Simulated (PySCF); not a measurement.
C₃H₅FO, SMILES C=C(F)OC. Heavy atoms are numbered as in [CH2:1]=[C:2]([F:3])[O:4][CH3:5]. Hydrogens are named by the atom that carries them.

Geometry optimised at r2SCAN-D4/def2-SVP. The geometry has at least one imaginary mode, so it is a saddle point at that level. Other conformers were not sampled.

Calculation: PBE/def2-TZVP (PySCF).

ESP charges are fitted to the potential on shells at 1.4 to 2.0 van der Waals radii. Atomic charges (e), one atom of each kind:

```json
[
 {"atom": "C1 (CH2)", "Mulliken": "-0.38", "Löwdin": "-0.27", "meta-Löwdin": "-0.42", "ESP fit": "-0.93", "IAO": "-0.47"},
 {"atom": "C2", "Mulliken": "0.31", "Löwdin": "-0.49", "meta-Löwdin": "0.44", "ESP fit": "0.63", "IAO": "?"},
 {"atom": "F3", "Mulliken": "-0.16", "Löwdin": "0.21", "meta-Löwdin": "-0.25", "ESP fit": "-0.19", "IAO": "?"},
 {"atom": "O4", "Mulliken": "-0.20", "Löwdin": "0.27", "meta-Löwdin": "-0.30", "ESP fit": "-0.24", "IAO": "?"},
 {"atom": "C5 (CH3)", "Mulliken": "-0.23", "Löwdin": "-0.34", "meta-Löwdin": "-0.14", "ESP fit": "-0.24", "IAO": "-0.23"},
 {"atom": "H on C1", "Mulliken": "0.13", "Löwdin": "0.13", "meta-Löwdin": "0.14", "ESP fit": "0.28", "IAO": "0.17"},
 {"atom": "H on C5", "Mulliken": "0.14", "Löwdin": "0.12", "meta-Löwdin": "0.14", "ESP fit": "0.14", "IAO": "0.17"}
]
```

Task: What belongs in the gaps? (Estimate from the structure and the level; the computed values follow.)

Result: 
- C2, IAO: 0.45
- F3, IAO: -0.26
- O4, IAO: -0.30

Computed Mayer and Wiberg (Löwdin basis) orders of the bonds:
```
bond   Mayer  Wiberg
-----  -----  ------
C1–C2   1.82    2.08
C2–F3   1.06    1.72
C2–O4   1.20    1.68
O4–C5   0.94    1.43
```
